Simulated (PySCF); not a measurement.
**Predicted spectroscopic data**

How the numbers were obtained: GFN2-xTB structure, NMR shieldings at PBE0/pcSseg-1/GIAO, in PySCF (isolated molecule, one averaged value for each set of equivalent atoms, no relativistic terms, single conformer).

Referencing at the same level of theory: ¹H (σref 31.72), ¹³C (σref 186.93) against TMS. Splittings of carbon signals by F and P are missing where no couplings were computed. Where no couplings were computed, multiplicities follow the n + 1 count of equivalent neighbours, and m marks all less simple cases (inequivalent or close neighbours, rings, F or P nearby). Acid and N–H amide carbonyl carbons lie up to 10 ppm further downfield in solution (hydrogen bonding). Shifts are as computed. Against solution values, carbons near 30 ppm lie about +3 ppm off and those near 130 ppm about +5 ppm; carbons on Cl a further +6 ppm. Of 1211 compounds with measured shifts, 218 miss one by over three times the rms of a fit or turn the order of signals round; such compounds aren't used in these exercises. Carbons bonded to Cl come out too deshielded. OH and NH positions are gas-phase values without hydrogen bonding to other molecules.

Compound 1 (C2H10N2OSi2). ¹H NMR (600 MHz, computed): δ 5.19 (br s, 1H), 5.02 (s, 2H), 4.73 (q, 2H), 0.44 (br s, 2H), 0.41 (t, 3H). ¹³C{¹H} NMR (computed): δ 192.6 (C), -3.5 (CH3). Structure: `InChI=1S/C2H10N2OSi2/c1-6-4-2(5)7-3/h3,6-7H2,1H3,(H,4,5)`.

Compound 2 (C4HCl2F3O). ¹H NMR (600 MHz, computed): δ 8.14 (m, 1H). ¹³C{¹H} NMR (computed): δ 172.6 (C), 163.5 (CH), 134.0 (C), 130.9 (C). Structure: SMILES O=C(Cl)/C(=C/Cl)C(F)(F)F.

Compound 3 (C6H5F2NO). ¹H NMR (600 MHz, computed): δ 8.38 (d, 2H), 7.60 (m, 2H), 6.69 (m, 1H). ¹³C{¹H} NMR (computed): δ 144.6 (CH), 132.5 (C), 131.5 (CH), 120.5 (CH). Structure: SMILES [O-][n+]1ccc(C(F)F)cc1.

Time and hardware: 3 timed runs behind this (PBE0/pcSseg-1 NMR shielding; inputs of 11 to 17 atoms) took 37 to 59 s of wall time each, on one thread of Arm Neoverse N1 (where recorded). Some hosts were shared with other jobs.
